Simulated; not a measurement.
Input for the program:
Input:
```yaml
crystal:
  periodic: [false, false, false]
  atoms:
    - {symbol: C, position_ang: [-0.16079522, -0.43123962, 0.82496890]}
    - {symbol: N, position_ang: [-0.04690199, 0.84606507, 0.03823031]}
    - {symbol: C, position_ang: [-0.06119334, -0.43157791, -0.65959021]}
    - {symbol: H, position_ang: [0.89857707, 1.26186457, 0.00389369]}
    - {symbol: H, position_ang: [-0.96343833, -0.59326471, -1.26661453]}
    - {symbol: H, position_ang: [0.87775281, -0.71036885, 1.24431280]}
    - {symbol: H, position_ang: [0.84735364, -0.70378134, -1.24147629]}
basis:
  gaussian:
    orbitals: def2-SV_P_.json
hamiltonian:
  xc: r2scan
total_charge: -1
```
The basis file holds def2-SV(P) in the JSON format of the Basis Set Exchange.

### Question
Estimate the total energy that R2SCAN/def2-SV(P) returns for this input.

### Answer
-133.0319 Eh

### Question
What is the computed number of basis functions (R2SCAN/def2-SV(P))?

### Answer
50

A gas-phase anion may not be bound at this level; its values then depend on the basis.
